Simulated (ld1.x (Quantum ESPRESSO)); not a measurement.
Pseudopotential generation for Ti (Z = 22): PAW, PBE, scalar-relativistic.

* Element: Ti (Z = 22)
* Generator: ld1.x (Quantum ESPRESSO) 7.5
* Type: PAW
* Functional: PBE
* Relativity: scalar-relativistic
* Frozen core: [Ne]
* Valence charge: 12
* Reference configuration: 3s2 3p6 3d2 4s2 4p0
* Partial waves: 3s (bound): rcut 1.40, rcutus 1.65 bohr; 4s (bound): rcut 1.40, rcutus 1.65 bohr; 3p (bound): rcut 1.50, rcutus 1.60 bohr; 4p (bound, empty): rcut 1.50, rcutus 1.60 bohr; 3d (bound): rcut 1.40, rcutus 1.90 bohr; 3d channel at 0.4 Ry: rcut 1.40, rcutus 1.90 bohr
* Local potential: all-electron potential smoothed inside 1.40 bohr (lloc = -1)
* Core correction: a·sin(br)/r model core, default radius (ld1.x builds one for every PAW set, though the input has nlcc=.false.)
* Augmentation charge: PSQ, inside the norm-conserving radii

All-electron outer shells of the reference configuration (PBE, scalar-relativistic, ld1.x):

```json
{"shell": "2s", "level (eV)": "-536.94", "outermost node (bohr)": "0.09", "outermost maximum (bohr)": "0.27"}
{"shell": "2p", "level (eV)": "-444.26", "outermost node (bohr)": "–", "outermost maximum (bohr)": "0.22"}
{"shell": "3s", "level (eV)": "-62.63", "outermost node (bohr)": "0.40", "outermost maximum (bohr)": "0.87"}
{"shell": "3p", "level (eV)": "-38.86", "outermost node (bohr)": "0.37", "outermost maximum (bohr)": "0.90"}
{"shell": "4s", "level (eV)": "-4.47", "outermost node (bohr)": "1.24", "outermost maximum (bohr)": "2.92"}
{"shell": "3d", "level (eV)": "-4.26", "outermost node (bohr)": "–", "outermost maximum (bohr)": "0.98"}
{"shell": "4p", "level (eV)": "-1.47", "outermost node (bohr)": "1.39", "outermost maximum (bohr)": "3.80"}
```

**Question.** Does the generator finish with these settings?

**Answer.** Yes, a potential is produced and its reference levels are reproduced.

**Question.** Is the overlap operator S = 1 + Σ q|β⟩⟨β| positive definite (Bessel basis up to 400 Ry)?

**Answer.** No: its lowest eigenvalue is -4.542, in the p channel, so the generalised eigenproblem breaks down once the basis is large enough.

Its largest configuration-test error is -0.5 meV (3s2 3p6 3d2 4s0 4p0). Test run stopped at test 3 of 7 (negative rho).

The ghost test of this file was not conclusive. Its overlap operator is not positive definite in a basis up to 400 Ry (lowest eigenvalue p -4.54), so the file is unfit for use: the generalised eigenproblem breaks down once the basis is large enough, and its test numbers describe a broken file.

The calculation behind this took 2.1 s (wall time) on one thread (processor not recorded).
